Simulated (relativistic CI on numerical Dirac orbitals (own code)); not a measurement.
## Sensitivity of the levels of Lv⁹²⁺ to α and to the nuclear radius

Method of calculation: Dirac-Coulomb-Breit CI, orbitals from a KLI potential per configuration, derivatives by finite differences, unscaled Slater integrals, QED left out (own radial code, finite nucleus).

Configuration list (outside the closed core [Ne]): 3s2.3p6.3d6, 3s2.3p5.3d7, 3s2.3p4.3d8, 3s.3p6.3d7, 3p6.3d8, 3s2.3p6.3d5.4s, 3s.3p5.3d8, 3s2.3p6.3d5.4p. Levels of other configurations are missing.

With x = (α/α₀)² − 1 an excitation energy changes as ω = ω₀ + qx; K = 2q/ω₀ is the relative enhancement. Terms are leading LS components, so labels can repeat. The field-shift factor is F = δν/δ⟨r²⟩ for the transition from the lowest level.

Lowest level 3s2.3p6.3d6 3F_4.

```tsv
Level	ω₀ (cm⁻¹)	q (cm⁻¹)	K	F (GHz/fm²)
3s2.3p6.3d6 3P_2	138308	33960	0.491	3.3
3s2.3p6.3d6 3P_0	459424	85930	0.374	48
3s2.3p6.3d6 5D_4	4559727	4.891e+06	2.15	1780
3s2.3p6.3d6 5D_3	4575511	4.919e+06	2.15	1780
3s2.3p6.3d6 3H_6	4626516	4.814e+06	2.08	1780
3s2.3p6.3d6 3G_5	4647600	4.849e+06	2.09	1780
3s2.3p6.3d6 5D_1	4659869	4.941e+06	2.12	1790
3s2.3p6.3d6 3F_2	4787545	4.907e+06	2.05	1780
3s2.3p6.3d6 3D_3	4802496	4.89e+06	2.04	1790
3s2.3p6.3d6 3P_0	4925417	4.906e+06	1.99	1790
3s2.3p6.3d6 1G_4	5011473	4.896e+06	1.95	1810
3s2.3p6.3d6 3F_3	5046936	4.92e+06	1.95	1810
3s2.3p6.3d6 3P_1	5062757	4.962e+06	1.96	1810
3s2.3p6.3d6 1D_2	5064401	4.937e+06	1.95	1810
3s2.3p6.3d6 5D_2	9215254	9.844e+06	2.14	3560
3s2.3p6.3d6 5D_0	9252095	9.853e+06	2.13	3570
3s2.3p6.3d6 3H_4	9257193	9.79e+06	2.12	3560
3s2.3p6.3d6 3H_5	9302621	9.758e+06	2.1	3560
3s2.3p6.3d6 5D_3	9311845	9.814e+06	2.11	3560
3s2.3p6.3d6 1I_6	9317911	9.712e+06	2.08	3560
3s2.3p5.3d7 5G°_6	9426229	5.469e+06	1.16	3290
3s2.3p6.3d6 3F_3	9435759	9.804e+06	2.08	3570
3s2.3p6.3d6 1G_4	9452043	9.763e+06	2.07	3570
```

At this charge energies of transitions that change n are usually good to better than 1 %, and those within a shell (Δn = 0) to a few per cent.
